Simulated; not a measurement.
Consider the cleavage of the Si–Al bond: `C=[N][AlH][SiH3]` + `CB1CN1` → `CB1CN1[SiH3]` + `C=[N][AlH2]`.

Program: an electronic-structure code. Geometries: PBE0-D4/def2-TZVP. ΔE: electronic, gas phase. CBS: MP2 limit from def2 TZ/QZ plus the TZ coupled-cluster correction, frozen cores. DFT in def2-TZVPP. One conformer a species, not always the lowest.

`C=[N][AlH][SiH3]`:

```xyz
10

C    -2.478   -0.302   -0.399
N    -1.415   -0.187    0.235
Al    0.104   -0.015    1.083
Si    2.090    0.271   -0.316
H    -3.099    0.565   -0.674
H    -2.869   -1.278   -0.724
H     0.046   -0.062    2.664
H     2.789    1.554   -0.015
H     3.080   -0.820   -0.087
H     1.752    0.274   -1.767
```

`CB1CN1`:

Z-matrix (Å, degrees):
```
C
B 1 1.548
H 1 1.094 2 110.2
H 1 1.094 2 110.2 3 116.7
H 1 1.092 2 113.2 3 -121.7
C 2 1.565 1 153.3 3 -58.4
N 2 1.347 1 146.7 3 121.8
H 6 1.091 2 121.7 1 -79.0
H 6 1.090 2 121.8 1 79.2
H 7 1.002 2 158.0 1 0.8
```

`CB1CN1[SiH3]`:

Z-matrix (Å, degrees):
```
C
B 1 1.546
H 1 1.091 2 113.3
H 1 1.094 2 110.1 3 121.8
H 1 1.094 2 110.1 3 -121.8
C 2 1.541 1 153.7 3 180.0
N 2 1.366 1 144.5 3 0.0
H 6 1.089 2 122.1 1 80.5
H 6 1.089 2 122.1 1 -80.5
Si 7 1.714 2 160.8 1 0.2
H 10 1.487 7 110.2 2 120.2
H 10 1.485 7 108.8 2 -0.2
H 10 1.487 7 110.2 2 -120.6
```

`C=[N][AlH2]`:

```xyz
7

C    -0.699   -1.287   -0.308
N    -0.118   -0.219   -0.052
Al    0.698    1.285    0.308
H    -0.268   -2.269   -0.060
H    -1.683   -1.322   -0.800
H     0.405    1.947    1.712
H     1.663    1.865   -0.800
```

**Question.** Is it downhill or uphill in electronic energy at CCSD(T)/CBS, and by how much? (Estimate.)

**Answer.** The calculation gave: Downhill: ΔE = -0.66 eV.

**Question.** What do these levels give: r2SCAN-D4, B2PLYP, PBE, MP2/def2-QZVPP, MP2/CBS(def2), CCSD/CBS(def2)? (Estimate.)

**Answer.** The program gave: r2SCAN-D4 -0.59, B2PLYP -0.69, PBE -0.40, MP2/def2-QZVPP -0.77, MP2/CBS(def2) -0.77, CCSD/CBS(def2) -0.68 eV.

Largest T1 diagnostic among the species: 0.015.

In def2-TZVPP, CCSD(T) changes the Hartree–Fock value by +0.21 eV (the triples alone add +0.02 eV) and MP2 changes it by +0.10 eV. From PBE to PBE0 (25 % exact exchange), in def2-TZVPP and without D4, ΔE moves by −0.07 eV.

Wall times of runs on species here (7 to 13 atoms): PBE0-D4/def2-TZVPP single point (4 runs), 1.7 to 2.9 s each on 2 to 4 threads; r2SCAN-D4/def2-TZVPP single point (4 runs), 3 to 5 s each on 2 to 4 threads; MP2/def2-QZVPP single point (4 runs), 8.5 to 26 s each on 2 to 4 threads; PBE0-D4/def2-TZVP relaxation (4 runs), 14 s to 3.9 min each on 2 to 4 threads; CCSD(T)/def2-TZVPP single point (4 runs), 14 to 90 s each on 2 to 4 threads; PBE0-D4/def2-TZVP vibrational analysis (3 runs), 51 s to 2.1 min each on 2 threads. They ran on various Arm Neoverse and Intel Xeon processors. The hosts were shared with other jobs. The program was a development build.
